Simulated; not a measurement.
Reactions of C3H10BNSi, SMILES `BN(C=C)[SiH2]C`.

Isolated molecules relaxed with PBE0-D4/def2-TZVP; ΔE leaves out vibrations. CCSD(T)/CBS is the MP2 limit (def2-TZVPP, def2-QZVPP) plus CCSD(T) − MP2 in def2-TZVPP, frozen cores. This one scheme is used for every species, atoms too. For atomizations the MP2-based limit and the directly extrapolated one differ by several kJ/mol either way, and by 10 to 25 for some Ge, Se and Sn compounds, so smaller differences from it don't rank the levels. No spin–orbit coupling; open shells (•) take unrestricted orbitals. Spin–orbit coupling would lower the free atoms: a little for B, C, Si. For Ge outer-core shells are correlated without core-valence functions, so the limit isn't a true one: a few kJ/mol of doubt a bond, and 10 to 20 or more in all where bonds break to atoms. Scalar relativity is left out up to krypton. Each species was taken in one conformer, which may not be the lowest.

| reaction | CCSD(T)/CBS(def2) (kJ/mol) |
| --- | --- |
| `BN(C=C)[SiH2]C` → `BNC=C` + `C[SiH]` | ? |
| `BN(C=C)[SiH2]C` + `OB(O)O` → `C[SiH2]OB(O)O` + `BNC=C` | -60 |
| `BN(C=C)[SiH2]C` → B• + 3 C• + 10 H• + N• + Si• | 6127 |
| `BN(C=C)[SiH2]C` + `N[SiH2]CO` → `BN[SiH2]CO` + `C=CN[SiH2]C` | 3 |
| `BN(C=C)[SiH2]C` + `BN[SiH2]Cl` → `BN(C=C)[SiH2]Cl` + `BN[SiH2]C` | 3 |
| `BN(C=C)[SiH2]C` + `[OH][GeH3]` → `C[SiH2][O][GeH3]` + `BNC=C` | -72 |
| `BN(C=C)[SiH2]C` + `BC[NH][GeH3]` → `BCN[SiH2]C` + `B[N]([GeH3])C=C` | -22 |
| `BN(C=C)[SiH2]C` + `OB[SiH2][AlH2]` → `BOB[SiH2][AlH2]` + `C=CN[SiH2]C` | ? |
| `BN(C=C)[SiH2]C` + HCl → `BN(C=C)[SiH2]Cl` + CH₄ | ? |
| `BN(C=C)[SiH2]C` + CH₃SH → `BSC` + `C=CN[SiH2]C` | 30 |

(1) Fill in the missing values. (Best estimate.)

Largest T1 diagnostic: 0.017, for `BOB[SiH2][AlH2]`.

## Answers

(1) The program gave: `BN(C=C)[SiH2]C` → `BNC=C` + `C[SiH]`: +273.0 kJ/mol; `BN(C=C)[SiH2]C` + `OB[SiH2][AlH2]` → `BOB[SiH2][AlH2]` + `C=CN[SiH2]C`: +24.2 kJ/mol; `BN(C=C)[SiH2]C` + HCl → `BN(C=C)[SiH2]Cl` + CH₄: -104.9 kJ/mol.

Wall times of runs on species here (2 to 16 atoms): PBE0-D4/def2-TZVPP single point (22 runs), 0.2 to 9 s each on 2 to 4 threads, plus one NVIDIA H100 GPU for 3 of the runs; PBE0-D4/def2-TZVP vibrational analysis (16 runs), 1.5 s to 5.8 min each on 2 to 4 threads. They ran on various AMD EPYC, Arm Neoverse and Intel Xeon processors (where recorded). Some hosts and some GPUs were shared, and the program was a development build.
